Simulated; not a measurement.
Valence configurations of Ac+ (all share [Rn]). Calculated with a radial shooting solver on a logarithmic mesh with Libxc functionals: scalar-relativistic Kohn-Sham, r2SCAN, spin-polarised, spherical densities, finite nucleus; open shells are filled with parallel spins first (spin-orbit coupling, left out, can overturn this in heavy ions); meta-GGA in the generalised Kohn-Sham scheme; Fermi nuclear charge, rms radius 5.6697 fm. Energies are relative to 7s2; eigenvalues in eV for spin up.

| valence | E (eV) | moment (Bohr magnetons) | e(5f) | e(6d) | e(7p) | e(7s) |
|---|---|---|---|---|---|---|
| 7s2 | 0.000 | 0 | - | - | - | -9.273 |
| 6d2 | 1.683 | 2 | - | -7.025 | - | - |
| 7s1.5 7p0.5 | 1.711 | 1 | - | - | -6.107 | -9.958 |
| 5f1 7s1 | 3.233 | 2 | -3.622 | - | - | -8.653 |
| 7s0.5 7p1.5 | 4.783 | 2 | - | - | -6.846 | -10.610 |
| 5f1 6d1 | 4.792 | 2 | -2.972 | -6.352 | - | - |
| 5f1 7s0.5 7p0.5 | 4.948 | 2 | -4.180 | - | -5.479 | -8.780 |
| 5f2 | 8.256 | 2 | -2.679 | - | - | - |

NIST lists [Rn] 7s2 as the ground configuration; this level of theory agrees among the configurations tried. The energies are those of spherical high-spin densities, not of single terms.

Cost: 8 timed runs behind this took 0.37 to 0.53 s of wall time each (median 0.41 s), on one thread (processor not recorded).
